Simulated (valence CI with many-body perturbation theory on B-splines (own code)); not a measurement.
**Fl83+ in three bases**

Calculated by relativistic CI+MBPT: three valence electrons over a frozen Dirac-Fock core [Ar] 3d10, radial functions for each j: 9 s, 9 p, 8 d, 6 f, 3 g, 1 h, with the one-electron correlation potential Σ1 (screened to all orders), the two-electron term Σ2, the three-electron term Σ3, Breit, model QED; selected single and double excitations, second order for the rest, scaled by the run's own slope (own B-spline code, finite nucleus).

No measured spectrum was set against this ion. As an estimate, large intervals hold to a few tenths of a per cent, small ones and those within an open d or f shell to about a per cent. The start configuration was taken from a lighter ion of the sequence.

The reference run has the lowest level (4s^2 4p1/2) J=1/2 and an ionisation energy of 8202.97 eV. Its largest variational space holds 9416 state functions.

Levels are named by their leading jj configuration (3d3/2^4 stands for four electrons in 3d with j = 3/2), which in mixed levels can hold well under half, so a name can repeat and another be missing. Letters in brackets count levels of one name in rising energy.

Changed runs:
A. basis 6 s, 6 p, 5 d, 3 f, 1 g
B. basis 5 s, 5 p, 4 d, 2 f

Excitation energies of the reference run in cm⁻¹, and shifts in cm⁻¹:

```
                     Level  Reference       A      B
        (4s 4p1/2^2) J=1/2    1739490    +4.9    +92
        (4s^2 4p3/2) J=3/2    8661780     -83   -310
(4s 4p1/2 4p3/2) J=3/2 [a]   10179100    -242   -925
    (4s 4p1/2 4p3/2) J=5/2   10313600     -58   -297
(4s 4p1/2 4p3/2) J=3/2 [b]   10473000     -12    -24
    (4s 4p1/2 4p3/2) J=1/2   10498900     -17   -2.6
        (4s^2 4d3/2) J=3/2   11217400     +31   +613
     (4p1/2^2 4p3/2) J=3/2   12207600     -93   -269
(4s 4p1/2 4d3/2) J=3/2 [a]   12603700    -267   -696
        (4s^2 4d5/2) J=5/2   12712600     -44   +316
    (4s 4p1/2 4d3/2) J=5/2   12737700     -89    -15
    (4s 4p1/2 4d3/2) J=1/2   12930100    +6.4   +641
    Ionisation energy (eV)    8202.97  -0.046  -0.14
```

Cost: 3 timed runs behind this needed 18 to 28 s of wall time each, on one thread of Arm Neoverse V2. The hosts were shared with other jobs.
